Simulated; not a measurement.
Calculated with an electronic-structure code (gas phase, PBE0-D4/def2-TZVP geometries, no zero-point term in ΔE). CCSD(T)/CBS is the MP2 limit (def2-TZVPP, def2-QZVPP) plus CCSD(T) − MP2 in def2-TZVPP, frozen cores. This one scheme is used for every species. Functionals use def2-TZVPP. Each species was taken in one conformer, which may not be the lowest.

`CBC(C)N` + H–F → `CBC(C)F` + NH₃  (substitution at a C–N bond)

```tsv
level	ΔE (kJ/mol)
PBE0-D4	-1.0
ωB97X-V	-8.0
PBE0	-5.2
MP2/def2-TZVPP	11.2
CCSD/def2-TZVPP	0.6
MP2/def2-QZVPP	12.2
HF/CBS(def2)	-18.0
MP2/CBS(def2)	12.8
```

What does CCSD(T)/CBS give? (An estimate is asked.)

Computed: +4.2 kJ/mol. The listed levels differ from it by -5.2, -12.2, -9.4, 7.0, -3.6, 8.0, -22.2, 8.6 kJ/mol.

Largest T1 diagnostic among the species: 0.011.

From PBE to PBE0 (25 % exact exchange), in def2-TZVPP and without D4, ΔE moves by +4.3 kJ/mol. In def2-TZVPP, CCSD(T) changes the Hartree–Fock value by +21.0 kJ/mol (the triples alone add +2.0 kJ/mol) and MP2 changes it by +29.5 kJ/mol. The D4 term adds +7.7 kJ/mol with B3LYP and +4.2 kJ/mol with PBE0; it sums over pairs of atoms, weighted by their polarisabilities, and B3LYP, whose exchange is more repulsive, gets the larger term.

B3LYP here is the variant with VWN-RPA as its local correlation; programs differ in this.

CCSD(T)/CBS has its own doubt, a few kJ/mol and more with outer-core shells, so smaller differences from it don't rank the levels.

Wall times of runs on species here (2 to 15 atoms): PBE0-D4/def2-TZVPP single point (4 runs), 0.15 to 3.4 s each; CCSD(T)/def2-TZVPP single point (4 runs), 0.25 s to 15 min each. They ran on 2 to 4 threads of various AMD EPYC and Arm Neoverse processors (where recorded). Some hosts were shared with other jobs. The program was a development build.
